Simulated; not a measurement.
Species: the aluminium ion Al2+. Configuration: [Ne] 3s1 (the NIST ground configuration).

Calculated with a radial shooting solver on a logarithmic mesh with Libxc functionals: non-relativistic Kohn-Sham, exchange-only LDA, spin-polarised, spherical densities, point nucleus; open shells are filled with parallel spins first.

Energy parts (Ry):
part                   energy
total              -479.05090
kinetic             479.05090
electron-nucleus  -1133.16635
Hartree             207.26595
exchange            -32.20140

Orbitals (lengths in bohr, moments of r in powers of bohr; <r^-3> diverges for s and p1/2):
orbital  occ.  eigenvalue (Ry)    <r^-3>
1s up       1        -111.6798         -
1s down     1        -111.6691         -
2s up       1         -9.24229         -
2s down     1         -9.22449         -
2p up       3         -6.50227     35.55
2p down     3         -6.48233     35.71
3s up       1         -1.74920         -
3s down     0         -1.47583         -
3p up       0         -1.27358     2.786
3p down     0         -1.00862     2.662
3d up       0         -0.70420   0.09717
4s up       0         -0.62558         -
4s down     0         -0.54298         -
3d down     0         -0.50600   0.06367
4f up       0         -0.28149  0.006418
4f down     0         -0.25112  0.003181

The highest occupied level is 3s up at -23.799 eV. Summed over all electrons, <r^2> = 9.343 bohr^2, which gives a Langevin (diamagnetic) susceptibility term of -7.4 x 10^-6 cm^3/mol. Spin moment in Bohr magnetons: 1.

Cost: the calculation behind this took 2.1 s on one thread (processor not recorded).
